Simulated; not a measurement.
Reaction (redistribution): `O[SiH2]/N=C/F` + `C[SiH2]O[SiH2]Cl` → `O[SiH2]O[SiH2]Cl` + `C[SiH2]/N=C/F`

Calculated with an electronic-structure code (gas phase, PBE0-D4/def2-TZVP geometries, no zero-point term in ΔE). CBS: MP2 limit from def2 TZ/QZ plus the TZ coupled-cluster correction, frozen cores. Double bonds are as drawn, so ΔE can hold a change between cis and trans. Functionals use def2-TZVPP. B3LYP here is the variant with VWN-RPA as its local correlation; programs differ in this. HSE06 is defined as in plane-wave codes. One conformer a species, not always the lowest.

`O[SiH2]/N=C/F`:

Cartesian coordinates in Å:
```
O -0.195 0.963 -1.908
Si -0.253 -0.322 -0.897
N 0.645 0.033 0.542
C 0.220 0.012 1.700
F 1.007 0.318 2.736
H 0.668 1.311 -2.136
H -1.695 -0.552 -0.630
H 0.381 -1.529 -1.481
H -0.779 -0.235 2.072
```

`C[SiH2]O[SiH2]Cl`:

Cartesian coordinates in Å:
```
C -0.246 -1.415 -1.279
Si -0.300 0.428 -1.071
O 0.573 0.887 0.252
Si 0.575 0.989 1.865
Cl -0.144 -0.753 2.691
H -0.686 -1.917 -0.414
H -0.808 -1.712 -2.169
H 0.783 -1.765 -1.393
H -1.703 0.897 -0.904
H 0.306 1.119 -2.236
H 1.964 1.166 2.333
H -0.314 2.077 2.327
```

`O[SiH2]O[SiH2]Cl`:

Z-matrix (Å, degrees):
```
Si
O 1 1.644
O 1 1.635 2 111.8
H 1 1.483 2 107.3 3 122.2
H 1 1.475 2 107.7 3 -116.5
Si 2 1.618 1 142.3 3 -35.3
H 3 0.959 1 118.0 2 68.5
Cl 6 2.064 2 109.5 1 -16.7
H 6 1.477 2 109.8 1 -134.3
H 6 1.477 2 110.8 1 101.2
```

`C[SiH2]/N=C/F`:

Cartesian coordinates in Å:
```
C -0.648 0.904 1.438
Si -0.730 -0.263 -0.006
N 0.874 -0.842 -0.351
C 1.458 -0.730 -1.431
F 2.700 -1.199 -1.606
H -1.649 1.251 1.707
H -0.037 1.778 1.199
H -0.210 0.408 2.306
H -1.313 0.419 -1.202
H -1.559 -1.453 0.311
H 1.116 -0.273 -2.366
```

| level | ΔE (kJ/mol) | difference from CCSD(T)/CBS |
| --- | --- | --- |
| LDA (SPW92) | -9.3 | -1.4 |
| PBE-D4 | -7.9 | 0.0 |
| revPBE-D4 | -8.0 | -0.1 |
| BLYP-D4 | -7.6 | 0.3 |
| r2SCAN-D4 | -8.0 | -0.1 |
| B97M-V | -7.1 | 0.8 |
| PBE0-D4 | -7.6 | 0.3 |
| B3LYP-D4 | -7.3 | 0.6 |
| r2SCAN0-D4 | -7.8 | 0.1 |
| HSE06-D4 | -7.5 | 0.4 |
| BHLYP-D4 | -7.0 | 0.9 |
| CAM-B3LYP-D4 | -7.1 | 0.8 |
| ωB97X-V | -7.6 | 0.3 |
| ωB97M-V | -8.0 | -0.1 |
| B2PLYP | -7.3 | 0.6 |
| PBE-QIDH | -7.8 | 0.1 |
| PBE | -7.7 | 0.2 |
| revPBE | -6.9 | 1.0 |
| BLYP | -6.8 | 1.1 |
| r2SCAN | -8.2 | -0.3 |
| r2SCANh | -8.0 | -0.1 |
| r2SCAN0 | -7.9 | 0.0 |
| HSE06 | -7.5 | 0.4 |
| BHLYP | -6.6 | 1.3 |
| CAM-B3LYP | -7.1 | 0.8 |
| LC-ωPBE | -7.4 | 0.5 |
| RPA@PBE/def2-TZVPP | -7.4 | 0.5 |
| HF/def2-SVP | -6.6 | 1.3 |
| MP2/def2-SVP | -9.3 | -1.4 |
| CCSD(T)/def2-SVP | -9.2 | -1.3 |
| HF/def2-TZVPP | -5.5 | 2.4 |
| MP2/def2-TZVPP | -8.1 | -0.2 |
| SCS-MP2/def2-TZVPP | -7.5 | 0.4 |
| CCSD/def2-TZVPP | -7.5 | 0.4 |
| CCSD(T)/def2-TZVPP | -7.9 | 0.0 |
| MP2/def2-QZVPP | -8.1 | -0.2 |
| SCS-MP2/def2-QZVPP | -7.5 | 0.4 |
| HF/CBS(def2) | -5.4 | 2.5 |
| MP2/CBS(def2) | -8.1 | -0.2 |
| CCSD/CBS(def2) | -7.5 | 0.4 |
| CCSD(T)/CBS | -7.9 | 0 |

Largest T1 diagnostic among the species: 0.013.

Leaving LDA and LC-ωPBE aside and taking each functional with its dispersion term where it has one, the values spread over 1.1 kJ/mol, from r2SCAN-D4 to BHLYP-D4.

CCSD(T)/CBS has its own doubt, a few kJ/mol and more with outer-core shells, so smaller differences from it don't rank the levels.

Wall-clock times of runs on species here (9 to 12 atoms): revPBE-D4/def2-TZVPP single point (4 runs), 1.2 to 4.3 s each; PBE0-D4/def2-TZVPP single point (4 runs), 2.9 to 7.5 s each; CAM-B3LYP-D4/def2-TZVPP single point (4 runs), 3.8 to 9 s each; r2SCAN0-D4/def2-TZVPP single point (4 runs), 3 to 12 s each; wB97M-V/def2-TZVPP single point (4 runs), 8.5 to 25 s each; CCSD(T)/def2-TZVPP single point (4 runs), 83 s to 6.5 min each. They ran on 2 to 4 threads of various Arm Neoverse and Intel Xeon processors (where recorded). Some hosts were shared with other jobs. The program was a development build.
